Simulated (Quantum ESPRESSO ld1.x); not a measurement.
Species: O3+. Configuration: [He] 2s1.5 2p1 3s0.5 (fractional occupations, a model configuration). Method: Dirac Kohn-Sham, BLYP, spin-unpolarised, spherical densities, point nucleus; open shells fill j = l - 1/2 first; computed with ld1.x of Quantum ESPRESSO 7.5.

X-ray form factor f0, the Fourier transform of the density (f0(0) = 5):

| sin(theta)/lambda (1/angstrom) | f0 (electrons) |
|---|---|
| 0.05 | 4.884 |
| 0.1 | 4.585 |
| 0.15 | 4.209 |
| 0.2 | 3.838 |
| 0.25 | 3.501 |
| 0.3 | 3.197 |
| 0.4 | 2.666 |
| 0.5 | 2.240 |
| 0.6 | 1.931 |
| 0.8 | 1.577 |
| 1 | 1.385 |
| 1.25 | 1.192 |
| 1.5 | 1.006 |
| 2 | 0.681 |

Timing: the run behind this needed 0.99 s (wall time) on one thread (processor not recorded).
